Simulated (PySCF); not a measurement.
Orbital gap (eV) of eight silicon and germanium compounds: PBE beside ωB97X, computed with PySCF for isolated molecules in the bases named; differences from unrounded values. The eight are the first of their class met in an unordered collection, after screening for sound electronic states; none was chosen by its value. Each molecule has one DFT geometry for both levels.

```csv
molecule,basis,ωB97X
"C₃H₇NOSi, SMILES C[C@@H](C#N)[SiH2]O",def2-TZVP,12.89
"C₃H₉ClOSi, SMILES CC[Si@](C)(O)Cl",def2-TZVP,13.24
"CH9FN2Si2, SMILES N[SiH2]N[SiH2]CF",def2-TZVP,11.99
"CH7ClN2Si2, SMILES N[Si@]1(Cl)NC[SiH2]1",def2-TZVP,11.44
"CH5ClF2Si2, SMILES FC[Si@](F)([SiH3])Cl",def2-TZVP,12.25
"CH₅Ge₂N, SMILES [CH]1=[N][GeH2][GeH2]1",def2-TZVP,10.21
"C₂H₄FNOSi, SMILES [SiH2]([C@@H](C#N)F)O",def2-TZVP,12.51
"C₂H₁₀N₂Si₂, SMILES CN[Si@@H]1NC[SiH2]1",def2-TZVP,10.84
```

Q: Estimate the PBE values and say how PBE differs from ωB97X over the set. (Estimate from the structure and the level; the computed values follow.)

A: 
| molecule | PBE | difference |
|---|---|---|
| C₃H₇NOSi, SMILES C[C@@H](C#N)[SiH2]O | 6.23 | -6.66 |
| C₃H₉ClOSi, SMILES CC[Si@](C)(O)Cl | 6.64 | -6.61 |
| CH9FN2Si2, SMILES N[SiH2]N[SiH2]CF | 5.34 | -6.65 |
| CH7ClN2Si2, SMILES N[Si@]1(Cl)NC[SiH2]1 | 5.08 | -6.36 |
| CH5ClF2Si2, SMILES FC[Si@](F)([SiH3])Cl | 5.62 | -6.63 |
| CH₅Ge₂N, SMILES [CH]1=[N][GeH2][GeH2]1 | 3.39 | -6.82 |
| C₂H₄FNOSi, SMILES [SiH2]([C@@H](C#N)F)O | 5.44 | -7.07 |
| C₂H₁₀N₂Si₂, SMILES CN[Si@@H]1NC[SiH2]1 | 4.63 | -6.22 |
PBE lies below ωB97X in 8 and above it in 0 of the eight; the mean signed difference is -6.63 and the largest -7.07 eV.
